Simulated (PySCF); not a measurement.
PySCF input for Ga2(mu-OMe)2(Cl)4 (C2H6Cl4Ga2O2), SMILES C[O][Ga]([Cl])[Cl].C[O][Ga]([Cl])[Cl] (of the two monomers; the molecule is their bridged dimer), neutral, multiplicity 1, TDA-PBE0/def2-SVP. The structure is a stationary point at PBE0-D3(BJ)/def2-SVP. The isomer is the one that the SMILES or the coordinates give; other isomers of the formula were not compared. One conformer was computed; it need not be the lowest.

```python
import numpy as np
from pyscf import gto, scf, dft, tdscf

mol = gto.M(
    atom='''
    Ga    0.00000000   -0.00000000    1.45864627
    Ga   -0.00000000    0.00000000   -1.45864627
    O    -1.12090506    0.52919593   -0.00000000
    C    -2.07190491    1.58603864    0.00000000
    H    -1.92723815    2.21362027    0.89168556
    H    -3.08989639    1.16978604    0.00000000
    H    -1.92723815    2.21362026   -0.89168556
    Cl    0.61519545    1.75023377    2.52465982
    Cl   -0.61519545   -1.75023377    2.52465982
    O     1.12090506   -0.52919593    0.00000000
    C     2.07190491   -1.58603864   -0.00000000
    H     1.92723815   -2.21362027   -0.89168556
    H     1.92723815   -2.21362026    0.89168556
    H     3.08989639   -1.16978604   -0.00000000
    Cl    0.61519545    1.75023377   -2.52465982
    Cl   -0.61519545   -1.75023377   -2.52465982
    ''',
    basis='def2-SVP',
    charge=0,
    spin=0,
    symmetry=True,
    max_memory=1600,
    verbose=4,
)
mf = dft.RKS(mol, xc='pbe0').density_fit(auxbasis='def2-universal-jkfit')
mf.grids.level = 3
mf.conv_tol = 1e-9
mf.max_cycle = 100
mf.kernel()
mf.grids = dft.Grids(mol).set(level=1).build(with_non0tab=True)  # coarser grid for the response kernel
td = tdscf.TDA(mf)
td.singlet = True
td.nstates = 6
td.conv_tol = 1e-4
td.kernel(x0=td.get_init_guess(mf, 11))
td.analyze()
tt = tdscf.TDA(mf)
tt.singlet = False
tt.nstates = 2
tt.conv_tol = 1e-4
tt.kernel(x0=tt.get_init_guess(mf, 7))
tt.analyze(verbose=3)
```

Output:

```
PySCF version 2.14.0

[INPUT] verbose = 4
[INPUT] num. atoms = 16
[INPUT] num. electrons = 164
[INPUT] charge = 0
[INPUT] spin (= nelec alpha-beta = 2S) = 0
[INPUT] symmetry True subgroup None
[INPUT] Mole.unit = angstrom
[INPUT] Symbol           X                Y                Z      unit          X                Y                Z       unit  Magmom
[INPUT]  1 Ga     0.000000000000   0.000000000000   1.458646270000 AA    0.000000000000   0.000000000000   2.756441962918 Bohr   0.0
[INPUT]  2 Ga     0.000000000000   0.000000000000  -1.458646270000 AA    0.000000000000   0.000000000000  -2.756441962918 Bohr   0.0
[INPUT]  3 O     -1.120905060000   0.529195930000   0.000000000000 AA   -2.118203575039   1.000035373935   0.000000000000 Bohr   0.0
[INPUT]  4 C     -2.071904910000   1.586038640000   0.000000000000 AA   -3.915332836042   2.997178652578   0.000000000000 Bohr   0.0
[INPUT]  5 H     -1.927238150000   2.213620270000   0.891685560000 AA   -3.641952280313   4.183136054086   1.685041497629 Bohr   0.0
[INPUT]  6 H     -3.089896390000   1.169786040000   0.000000000000 AA   -5.839057930382   2.210575239940   0.000000000000 Bohr   0.0
[INPUT]  7 H     -1.927238150000   2.213620260000  -0.891685560000 AA   -3.641952280313   4.183136035189  -1.685041497629 Bohr   0.0
[INPUT]  8 Cl     0.615195450000   1.750233770000   2.524659820000 AA    1.162550913579   3.307462479265   4.770915617494 Bohr   0.0
[INPUT]  9 Cl    -0.615195450000  -1.750233770000   2.524659820000 AA   -1.162550913579  -3.307462479265   4.770915617494 Bohr   0.0
[INPUT] 10 O      1.120905060000  -0.529195930000   0.000000000000 AA    2.118203575039  -1.000035373935   0.000000000000 Bohr   0.0
[INPUT] 11 C      2.071904910000  -1.586038640000   0.000000000000 AA    3.915332836042  -2.997178652578   0.000000000000 Bohr   0.0
[INPUT] 12 H      1.927238150000  -2.213620270000  -0.891685560000 AA    3.641952280313  -4.183136054086  -1.685041497629 Bohr   0.0
[INPUT] 13 H      1.927238150000  -2.213620260000   0.891685560000 AA    3.641952280313  -4.183136035189   1.685041497629 Bohr   0.0
[INPUT] 14 H      3.089896390000  -1.169786040000   0.000000000000 AA    5.839057930382  -2.210575239940   0.000000000000 Bohr   0.0
[INPUT] 15 Cl     0.615195450000   1.750233770000  -2.524659820000 AA    1.162550913579   3.307462479265  -4.770915617494 Bohr   0.0
[INPUT] 16 Cl    -0.615195450000  -1.750233770000  -2.524659820000 AA   -1.162550913579  -3.307462479265  -4.770915617494 Bohr   0.0

nuclear repulsion = 2041.47043274391
point group symmetry = C2h
symmetry origin: [0. 0. 0.]
symmetry axis x: [1.00000000e+00 2.84883394e-09 7.96735368e-18]
symmetry axis y: [ 2.84883394e-09 -1.00000000e+00  5.88162640e-11]
symmetry axis z: [-8.13491145e-18  5.88162640e-11  1.00000000e+00]
num. orbitals of irrep Ag = 65
num. orbitals of irrep Bg = 46
num. orbitals of irrep Au = 50
num. orbitals of irrep Bu = 61
number of shells = 98
number of NR pGTOs = 430
number of NR cGTOs = 222
basis = def2-SVP
ecp = {}


[settings echo left out]
init E= -5918.28739159218
HOMO (Bu) = -0.38066164757386  LUMO (Ag) = -0.102427168233768  gap/eV = 7.57115
cycle= 1 E= -5918.32003890094  delta_E= -0.0326  |g|= 1.07  |ddm|= 4.41
HOMO (Ag) = -0.280192350336643  LUMO (Ag) = -0.0503267323321475  gap/eV = 6.25496
cycle= 2 E= -5918.11976149105  delta_E=  0.2  |g|= 1.55  |ddm|= 2.13
HOMO (Bg) = -0.3223613888857  LUMO (Ag) = -0.0417712476249927  gap/eV = 7.63525
cycle= 3 E= -5918.51726227288  delta_E= -0.398  |g|= 0.115  |ddm|= 1.24
HOMO (Bu) = -0.329712965777902  LUMO (Ag) = -0.0387530659283799  gap/eV = 7.91742
cycle= 4 E= -5918.51947760594  delta_E= -0.00222  |g|= 0.0602  |ddm|= 0.172
HOMO (Bu) = -0.330698689796099  LUMO (Ag) = -0.0418007759101142  gap/eV = 7.86131
cycle= 5 E= -5918.52020355496  delta_E= -0.000726  |g|= 0.0103  |ddm|= 0.0613
HOMO (Bu) = -0.329727908106312  LUMO (Ag) = -0.0407334681148668  gap/eV = 7.86394
cycle= 6 E= -5918.52022338515  delta_E= -1.98e-05  |g|= 0.00149  |ddm|= 0.0114
HOMO (Bu) = -0.329815734555713  LUMO (Ag) = -0.0407311964902859  gap/eV = 7.86639
cycle= 7 E= -5918.52022370611  delta_E= -3.21e-07  |g|= 0.000465  |ddm|= 0.00177
HOMO (Bu) = -0.329820018679233  LUMO (Ag) = -0.0407683621976527  gap/eV = 7.86550
cycle= 8 E= -5918.52022377052  delta_E= -6.44e-08  |g|= 8.41e-05  |ddm|= 0.000638
HOMO (Bu) = -0.329813848995355  LUMO (Ag) = -0.0407615330503504  gap/eV = 7.86551
cycle= 9 E= -5918.52022377214  delta_E= -1.62e-09  |g|= 1.56e-05  |ddm|= 8.37e-05
HOMO (Bu) = -0.329813812876095  LUMO (Ag) = -0.0407607210181138  gap/eV = 7.86554
cycle= 10 E= -5918.52022377217  delta_E= -3.55e-11  |g|= 5.01e-06  |ddm|= 1.91e-05
HOMO (Bu) = -0.329814084409075  LUMO (Ag) = -0.0407608962234369  gap/eV = 7.86554
Extra cycle  E= -5918.52022377218  delta_E= -2.73e-12  |g|= 5.24e-06  |ddm|= 9.01e-06
converged SCF energy = -5918.52022377218
tot grids = 75648


******** <class 'pyscf.tdscf.rks.TDA'> for <class 'pyscf.df.df_jk.DFSymAdaptedRKS'> ********
nstates = 6 singlet
deg_eia_thresh = 1.000e-03
wfnsym = None
conv_tol = 0.0001
eigh lindep = 1e-12
eigh level_shift = 0
eigh max_cycle = 100


Excitation energies (eV)
[6.63429361 6.66812462 6.77918106 6.78904536 6.9362617  6.96398061]

** Singlet excitation energies and oscillator strengths **
Excited State   1:   Bu      6.63429 eV    186.88 nm  f=0.0095
      81 -> 84        0.18156
      82 -> 83        0.67509
Excited State   2:   Bg      6.66812 eV    185.94 nm  f=0.0000
      81 -> 83       -0.67423
      82 -> 84       -0.19447
Excited State   3:   Au      6.77918 eV    182.89 nm  f=0.0069
      78 -> 83       -0.10788
      79 -> 84       -0.20422
      80 -> 83       -0.66379
Excited State   4:   Ag      6.78905 eV    182.62 nm  f=0.0000
      79 -> 83        0.67180
      80 -> 84        0.19665
Excited State   5:   Bg      6.93626 eV    178.75 nm  f=0.0000
      74 -> 84       -0.13735
      77 -> 83       -0.68395
Excited State   6:   Au      6.96398 eV    178.04 nm  f=0.1188
      76 -> 84        0.17401
      78 -> 83        0.66543
      80 -> 83       -0.11460

** Transition electric dipole moments (AU) **
state          X           Y           Z        Dip. S.      Osc.
  1        -0.0533     -0.2352      0.0000      0.0581      0.0095
  2         0.0000     -0.0000      0.0000      0.0000      0.0000
  3         0.0000      0.0000      0.2035      0.0414      0.0069
  4         0.0000      0.0000     -0.0000      0.0000      0.0000
  5        -0.0000     -0.0000     -0.0000      0.0000      0.0000
  6        -0.0000      0.0000      0.8346      0.6965      0.1188

** Transition velocity dipole moments (imaginary part, AU) **
state          X           Y           Z        Dip. S.      Osc.
  1        -0.0030     -0.0425      0.0000      0.0018      0.0050
  2         0.0000     -0.0000      0.0000      0.0000      0.0000
  3         0.0000     -0.0000      0.0540      0.0029      0.0078
  4        -0.0000     -0.0000      0.0000      0.0000      0.0000
  5        -0.0000     -0.0000     -0.0000      0.0000      0.0000
  6         0.0000     -0.0000      0.2263      0.0512      0.1335

** Transition magnetic dipole moments (imaginary part, AU) **
state          X           Y           Z
  1        -0.0000     -0.0000     -0.0000
  2         0.8698     -0.2467     -0.0000
  3        -0.0000     -0.0000     -0.0000
  4         0.0000     -0.0000      0.5908
  5         0.4317      1.0932      0.0000
  6        -0.0000     -0.0000     -0.0000


******** <class 'pyscf.tdscf.rks.TDA'> for <class 'pyscf.df.df_jk.DFSymAdaptedRKS'> ********
nstates = 2 triplet
deg_eia_thresh = 1.000e-03
wfnsym = None
conv_tol = 0.0001
eigh lindep = 1e-12
eigh level_shift = 0
eigh max_cycle = 100


Excitation energies (eV)
[6.2746889  6.27531559]

** Triplet excitation energies and oscillator strengths **
Excited State   1:   Bu      6.27469 eV    197.59 nm  f=0.0000
Excited State   2:   Bg      6.27532 eV    197.57 nm  f=0.0000
```

Self-consistency was reached.

Cost: roughly 10 core-minutes.
